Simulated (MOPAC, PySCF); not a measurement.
C₉H₈BN, SMILES `Bc1cccc2cccnc12`, neutral singlet in the gas phase. 

Cartesian coordinates (Å):
SMILES: Bc1cccc2cccnc12
```xyz
19

B     -2.0903     2.0200     0.1434
C     -1.3862     0.6525    -0.0027
C     -2.1622    -0.4879    -0.2194
C     -1.6020    -1.7766    -0.3652
C     -0.2348    -1.9390    -0.2938
C      0.6171    -0.8231    -0.0750
C      2.0285    -0.9502     0.0048
C      2.7946     0.1724     0.2187
C      2.1337     1.4208     0.3516
N      0.8304     1.5750     0.2832
C      0.0458     0.4858     0.0728
H     -3.2967     2.0425     0.0642
H     -1.4900     3.0424     0.3293
H     -3.2478    -0.3749    -0.2783
H     -2.2513    -2.6387    -0.5336
H      0.2152    -2.9298    -0.4045
H      2.4853    -1.9376    -0.1047
H      3.8830     0.1189     0.2866
H      2.7277     2.3277     0.5227
```
Charge 0, multiplicity 1.

All levels are single points at this geometry (B3LYP-D3(BJ)/def2-SVP); Pople sets use spherical d functions. Orbital energies aren't observables, and empty levels follow the basis.

B3LYP-D3(BJ)/def2-TZVP in PySCF gives HOMO (eV) = -6.91.

### Question
Estimate the HOMO (eV) from each of these levels: M06-2X/def2-TZVP in PySCF; B3LYP/3-21G in PySCF; BP86/6-31G* in PySCF; M06-2X/6-31G* in PySCF; SVWN5/6-31G* in PySCF; HF/3-21G in PySCF; HF/6-31G* in PySCF; PM6 in MOPAC.

### Answer

```csv
level,HOMO (eV)
M06-2X/def2-TZVP in PySCF,-8.10
B3LYP/3-21G in PySCF,-6.61
BP86/6-31G* in PySCF,-5.63
M06-2X/6-31G* in PySCF,-7.88
SVWN5/6-31G* in PySCF,-5.60
HF/3-21G in PySCF,-8.70
HF/6-31G* in PySCF,-8.51
PM6 in MOPAC,-9.37
```
